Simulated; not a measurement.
C4H6Br2CuN2⁺, that is CuBr2(NCMe)2 with one electron fewer. Charge 1, multiplicity 3. Geometry PBE-D4/def2-SVP; atoms count from 1.

```xyz
15

Cu   -0.309    1.626   -0.514
Br   -0.968    2.989   -2.425
N    -0.451   -0.061   -1.509
C    -0.558   -1.015   -2.171
C    -0.693   -2.194   -2.998
H    -0.679   -1.906   -4.069
H    -1.651   -2.705   -2.774
H     0.145   -2.894   -2.802
Br   -0.367    3.950    0.221
N     0.281    0.948    1.232
C     0.632    0.626    2.297
C     1.068    0.235    3.619
H     0.719   -0.792    3.847
H     0.654    0.934    4.374
H     2.176    0.261    3.673
```

In the charge 1 triplet, Br2 and Br9 lie 2.88 Å apart (atoms count from 1), so these atoms are partly bonded to each other.

(1) Estimate the Mulliken populations from the PBE0/def2-TZVP orbitals of the program.

(2) Where does the spin sit?

(3) And the Mayer bond orders between heavy atoms (over 0.3)?

Answers

(1) 
```
atom  charge (e)  spin (α − β)  d electrons
 Cu1        0.16          0.48         9.51
 Br2       -0.03          0.71            –
  N3        0.06          0.06            –
  C4        0.01         -0.01            –
  C5       -0.24          0.00            –
  H6        0.21          0.00            –
  H7        0.21          0.00            –
  H8        0.20          0.00            –
 Br9       -0.03          0.71            –
 N10        0.06          0.06            –
 C11        0.01         -0.01            –
 C12       -0.24          0.00            –
 H13        0.20          0.00            –
 H14        0.21          0.00            –
 H15        0.21          0.00            –
```
Mulliken values depend strongly on the basis.

(2) Summed by element: Cu 0.48, Br 1.42, N 0.12, C -0.02, H 0.00, of 2 unpaired in all. Largest on single atoms: Br2 0.71, Br9 0.71, Cu1 0.48.

(3) Cu1–Br2 0.67 (2.44 Å); Cu1–N3 0.64 (1.96 Å); Cu1–Br9 0.67 (2.44 Å); Cu1–N10 0.64 (1.96 Å); Br2–Br9 0.53 (2.88 Å); N3–C4 2.61 (1.17 Å); C4–C5 1.00 (1.45 Å); N10–C11 2.61 (1.17 Å); C11–C12 1.00 (1.45 Å).
